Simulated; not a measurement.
Results of a calculation; reference values are marked as such.
Dispersion coefficients C6 (hartree bohr^6) between ground-configuration atoms and ions, from the Casimir-Polder integral (3/pi) of alpha_A(iw) alpha_B(iw). Code: a radial shooting solver on a logarithmic mesh with Libxc functionals. Model: scalar-relativistic Kohn-Sham, LDA (Slater exchange, Perdew-Wang correlation), spin-polarised, spherical densities, finite nucleus; open shells are filled with parallel spins first (spin-orbit coupling, left out, can overturn this in heavy ions); Fermi nuclear charge, rms radius of each element as measured or else 0.836 A^(1/3) + 0.57 fm. Response by self-consistent Sternheimer equations with the Hartree and adiabatic LDA kernel, the relativistic mass of each level held fixed and spin-orbit coupling left out. For heavy and open-shell atoms this level of theory can miss by tens of per cent.

C6,Ga,Pm3+,Eu+,Mg2+,Ne+,Ac+
Ga,486.3,,,,,
Pm3+,104.3,38.97,,,,
Eu+,545.2,117.5,616.5,,,
Mg2+,9.600,4.536,11.17,0.6234,,
Ne+,23.78,9.727,27.06,1.196,2.476,
Ac+,809.8,176.9,909.2,16.53,40.54,1350

Static polarisabilities (bohr^3): Ga ([Ar] 3d10 4s2 4p1) 59.53, Pm3+ ([Xe] 4f4) 6.665, Eu+ ([Xe] 4f7 6s1) 71.49, Mg2+ ([Ne]) 0.5135, Ne+ ([He] 2s2 2p5) 1.408, Ac+ ([Rn] 7s2) 95.85. The combination rule 2 Ca Cb / ((alpha_b/alpha_a) Ca + (alpha_a/alpha_b) Cb) gives 907.9 for Ac+-Eu+, against 909.2 from the integral.

Run times: 6 timed runs behind this took 0.25 to 1.8 s of wall time each (median 1 s), on one thread (processor not recorded).
